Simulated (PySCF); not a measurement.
Isomers of C6H9FSSi.

All values: PBE0/pcSseg-1 (PySCF) at GFN2-xTB geometries, gas phase, one conformer each.

Task: Rank by the lowest IAO charge on any atom, highest value first.
A. `[CH:1]#[C:2][C@@H:3]1[CH2:4][C@:5]1([CH2:6][F:7])[S:8][SiH3:9]` with C4–C5–C6–F7 137°, C4–C5–S8–Si9 -147°
B. `[CH:1]#[C:2][C@@H:3]([CH3:4])[C@@H:5]1[S:6][CH2:7][Si@@H:8]1[F:9]` with C2–C3–C5–S6 173°
C. `[CH3:1][CH2:2][c:3]1[cH:4][c:5]([SiH3:6])[s:7][c:8]1[F:9]` with C1–C2–C3–C4 89°
D. `[CH3:1][Si@H:2]([CH2:3][F:4])[c:5]1[cH:6][cH:7][cH:8][s:9]1` with C1–Si2–C3–F4 -60°, C1–Si2–C5–C6 109°
E. `[CH2:1]=[C:2]([C:3]#[C:4][CH2:5][SiH2:6][SH:7])[CH2:8][F:9]` with C4–C5–Si6–S7 -63°, C5–Si6–S7–H 180°, C1–C2–C8–F9 0°
F. `[CH:1]#[C:2][C@@H:3]1[CH2:4][S:5][CH2:6][C@H:7]([F:8])[SiH2:9]1` with C2–C3–C4–S5 174°, C3–C4–S5–C6 71°, C4–S5–C6–C7 -71°, S5–C6–C7–F8 -175°

Result: A (-0.326 e), F (-0.394 e), C (-0.441 e), E (-0.548 e), B (-0.655 e), D (-0.720 e).

Task: Rank by dipole moment, highest first.
A. `[CH3:1][Si@H:2]([CH2:3][F:4])[c:5]1[cH:6][cH:7][cH:8][s:9]1` with C1–Si2–C3–F4 -60°, C1–Si2–C5–C6 109°
B. `[CH:1]#[C:2][C@@H:3]1[CH2:4][S:5][CH2:6][C@@H:7]([F:8])[SiH2:9]1` with C2–C3–C4–S5 170°, C3–C4–S5–C6 72°, C4–S5–C6–C7 -65°, S5–C6–C7–F8 -67°
C. `[CH:1]#[C:2][C@@H:3]1[CH2:4][C@:5]1([CH2:6][F:7])[S:8][SiH3:9]` with C4–C5–C6–F7 137°, C4–C5–S8–Si9 -147°
D. `[CH:1]#[C:2][C@@H:3]1[CH2:4][S:5][CH2:6][C@H:7]([F:8])[SiH2:9]1` with C2–C3–C4–S5 174°, C3–C4–S5–C6 71°, C4–S5–C6–C7 -71°, S5–C6–C7–F8 -175°
E. `[CH2:1]=[C:2]([C:3]#[C:4][CH2:5][SiH2:6][SH:7])[CH2:8][F:9]` with C4–C5–Si6–S7 -63°, C5–Si6–S7–H 180°, C1–C2–C8–F9 0°
F. `[CH:1]#[C:2][C@@H:3]([CH3:4])[C@H:5]1[S:6][CH2:7][Si@@H:8]1[F:9]` with C2–C3–C5–S6 63°

Result: E (3.27 D), B (2.43 D), F (1.62 D), C (1.46 D), D (1.15 D), A (0.84 D).

Task: Rank by the highest Hirshfeld charge on any atom, highest value first.
A. `[CH3:1][CH2:2][c:3]1[cH:4][c:5]([SiH3:6])[s:7][c:8]1[F:9]` with C1–C2–C3–C4 89°
B. `[CH:1]#[C:2][C@@H:3]1[CH2:4][C@:5]1([CH2:6][F:7])[S:8][SiH3:9]` with C4–C5–C6–F7 137°, C4–C5–S8–Si9 -147°
C. `[CH:1]#[C:2][C@:3]([CH3:4])([SiH3:5])[C:6](=[S:7])[CH2:8][F:9]` with C2–C3–C6–S7 -151°, C3–C6–C8–F9 36°
D. `[CH:1]#[C:2][C@@H:3]1[CH2:4][S:5][CH2:6][C@H:7]([F:8])[SiH2:9]1` with C2–C3–C4–S5 174°, C3–C4–S5–C6 71°, C4–S5–C6–C7 -71°, S5–C6–C7–F8 -175°
E. `[CH3:1][Si@H:2]([CH2:3][F:4])[c:5]1[cH:6][cH:7][cH:8][s:9]1` with C1–Si2–C3–F4 -60°, C1–Si2–C5–C6 109°
F. `[CH:1]#[C:2][C@@H:3]([CH3:4])[C@@H:5]1[S:6][CH2:7][Si@H:8]1[F:9]` with C2–C3–C5–S6 169°

Result: F (+0.456 e), E (+0.356 e), D (+0.342 e), C (+0.330 e), A (+0.304 e), B (+0.283 e).

All values together:

| SMILES | μ (D) | HOMO (eV) | LUMO (eV) | lowest IAO charge (e) | highest IAO charge (e) | lowest Hirshfeld charge (e) | highest Hirshfeld charge (e) |
| --- | --- | --- | --- | --- | --- | --- | --- |
| C#C[C@@H]1C[C@]1(CF)S[SiH3] | 1.46 | -6.86 | 0.42 | -0.326 (F) | +0.551 (Si) | -0.110 (C) | +0.283 (Si) |
| C#C[C@@H]1CSC[C@H](F)[SiH2]1 | 1.15 | -6.89 | 0.22 | -0.394 (C) | +0.761 (Si) | -0.125 (F) | +0.342 (Si) |
| C=C1CC(F)=C(S[SiH3])C1 | 1.13 | -6.25 | -0.04 | -0.341 (C) | +0.559 (Si) | -0.115 (C) | +0.289 (Si) |
| CCc1cc([SiH3])sc1F | 1.58 | -6.71 | -0.71 | -0.441 (C) | +0.616 (Si) | -0.135 (C) | +0.304 (Si) |
| C#C[C@@H](C)[C@@H]1SC[Si@H]1F | 1.36 | -6.67 | -0.25 | -0.656 (C) | +1.233 (Si) | -0.199 (F) | +0.456 (Si) |
| C#C[C@](C)([SiH3])C(=S)CF | 1.26 | -6.63 | -2.39 | -0.403 (C) | +0.640 (Si) | -0.119 (C) | +0.330 (Si) |
| C#C[C@@H](C)[C@@H]1SC[Si@@H]1F | 1.10 | -6.68 | -0.21 | -0.655 (C) | +1.232 (Si) | -0.194 (F) | +0.458 (Si) |
| C#C[C@@H]1CSC[C@@H](F)[SiH2]1 | 2.43 | -6.68 | 0.37 | -0.391 (C) | +0.760 (Si) | -0.125 (C) | +0.342 (Si) |
| C#C[C@@H](C)[C@H]1SC[Si@@H]1F | 1.62 | -6.58 | -0.25 | -0.656 (C) | +1.219 (Si) | -0.200 (F) | +0.457 (Si) |
| Fc1csc(CC[SiH3])c1 | 1.69 | -6.80 | -0.59 | -0.528 (C) | +0.588 (Si) | -0.154 (C) | +0.295 (Si) |
| C[Si@H](CF)c1cccs1 | 0.84 | -6.95 | -0.73 | -0.720 (C) | +0.911 (Si) | -0.213 (C) | +0.356 (Si) |
| C=C(C#CC[SiH2]S)CF | 3.27 | -6.84 | -0.71 | -0.548 (C) | +0.730 (Si) | -0.147 (S) | +0.335 (Si) |

Conformers: `[CH:1]#[C:2][C@@H:3]1[CH2:4][C@:5]1([CH2:6][F:7])[S:8][SiH3:9]` with C4–C5–C6–F7 137°, C4–C5–S8–Si9 -147°; `[CH:1]#[C:2][C@@H:3]1[CH2:4][S:5][CH2:6][C@H:7]([F:8])[SiH2:9]1` with C2–C3–C4–S5 174°, C3–C4–S5–C6 71°, C4–S5–C6–C7 -71°, S5–C6–C7–F8 -175°; `[CH2:1]=[C:2]1[CH2:3][C:4]([F:5])=[C:6]([S:7][SiH3:8])[CH2:9]1` with C4–C6–S7–Si8 0°; `[CH3:1][CH2:2][c:3]1[cH:4][c:5]([SiH3:6])[s:7][c:8]1[F:9]` with C1–C2–C3–C4 89°; `[CH:1]#[C:2][C@@H:3]([CH3:4])[C@@H:5]1[S:6][CH2:7][Si@H:8]1[F:9]` with C2–C3–C5–S6 169°; `[CH:1]#[C:2][C@:3]([CH3:4])([SiH3:5])[C:6](=[S:7])[CH2:8][F:9]` with C2–C3–C6–S7 -151°, C3–C6–C8–F9 36°; `[CH:1]#[C:2][C@@H:3]([CH3:4])[C@@H:5]1[S:6][CH2:7][Si@@H:8]1[F:9]` with C2–C3–C5–S6 173°; `[CH:1]#[C:2][C@@H:3]1[CH2:4][S:5][CH2:6][C@@H:7]([F:8])[SiH2:9]1` with C2–C3–C4–S5 170°, C3–C4–S5–C6 72°, C4–S5–C6–C7 -65°, S5–C6–C7–F8 -67°; `[CH:1]#[C:2][C@@H:3]([CH3:4])[C@H:5]1[S:6][CH2:7][Si@@H:8]1[F:9]` with C2–C3–C5–S6 63°; `[F:1][c:2]1[cH:3][s:4][c:5]([CH2:6][CH2:7][SiH3:8])[cH:9]1` with S4–C5–C6–C7 105°, C5–C6–C7–Si8 -59°; `[CH3:1][Si@H:2]([CH2:3][F:4])[c:5]1[cH:6][cH:7][cH:8][s:9]1` with C1–Si2–C3–F4 -60°, C1–Si2–C5–C6 109°; `[CH2:1]=[C:2]([C:3]#[C:4][CH2:5][SiH2:6][SH:7])[CH2:8][F:9]` with C4–C5–Si6–S7 -63°, C5–Si6–S7–H 180°, C1–C2–C8–F9 0°.

Cost: 12 timed runs behind this (PBE0/pcSseg-1 NMR shielding; inputs of 18 atoms) took 47 to 84 s of wall time each (median 70 s), on one thread of Arm Neoverse N1 or Arm Neoverse V1 (where recorded). Some hosts were shared with other jobs.
